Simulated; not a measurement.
Species: Eu+. Configuration: [Xe] 4f7 6s1.

Method: Dirac Kohn-Sham, RPBE, spin-unpolarised, spherical densities, finite nucleus; open shells fill j = l - 1/2 first; Fermi nuclear charge, rms radius 5.1115 fm; computed with a radial shooting solver on a logarithmic mesh with Libxc functionals.

Energy parts (eV):
part                      energy
total                 -295288.29
kinetic                321038.19
electron-nucleus      -724220.02
Hartree                114518.97
exchange-correlation    -6625.43

Orbitals (lengths in bohr, moments of r in powers of bohr; <r^-3> diverges for s and p1/2):
orbital  occ.  eigenvalue (eV)      <r>  <r^-3>
1s1/2       2        -48321.10  0.02232       -
2s1/2       2        -7936.062  0.09459       -
2p1/2       2        -7529.039  0.07907       -
2p3/2       4        -6881.075  0.08580    9385
3s1/2       2        -1750.800   0.2491       -
3p1/2       2        -1575.035   0.2388       -
3p3/2       4        -1442.934   0.2517    1975
3d3/2       4        -1138.952   0.2235   330.6
3d5/2       6        -1110.209   0.2276   295.1
4s1/2       2        -352.3382   0.5661       -
4p1/2       2        -284.4410   0.5793       -
4p3/2       4        -255.3387   0.6085   436.0
4d3/2       4        -143.6186   0.6484   61.56
4d5/2       6        -138.3989   0.6589   54.20
4f5/2       6          -8.9948   0.9613   6.937
4f7/2       1          -8.3811   0.9807   6.662
5s1/2       2         -50.7274    1.382       -
5p1/2       2         -32.5876    1.560       -
5p3/2       4         -28.7994    1.656   55.85
5d3/2       0          -7.1494    2.782   2.933
5d5/2       0          -6.9096    2.859   2.503
6s1/2       1          -8.3762    3.904       -
6p1/2       0          -5.5094    4.889       -
6p3/2       0          -5.1992    5.128   4.666

The highest occupied level is 6s1/2 at -8.376 eV. For comparison, the ionisation energy in NIST's Atomic Spectra Database is 11.24 eV (semi-empirical). In exact Kohn-Sham theory the highest level is minus the ionisation energy, but local and semilocal functionals leave it too shallow, through self-interaction and a potential that decays too fast; potentials with the right tail come closer. The electron density at the nucleus is 5.796e+05 e/bohr^3. The density falls to 0.001 e/bohr^3 at r = 4.51 bohr.

Beside tabulated values, note that spin-unpolarised runs miss the spin-polarisation part of the exchange energy of open shells.

Timing: the run behind this needed 0.16 s of wall time on one thread (processor not recorded).
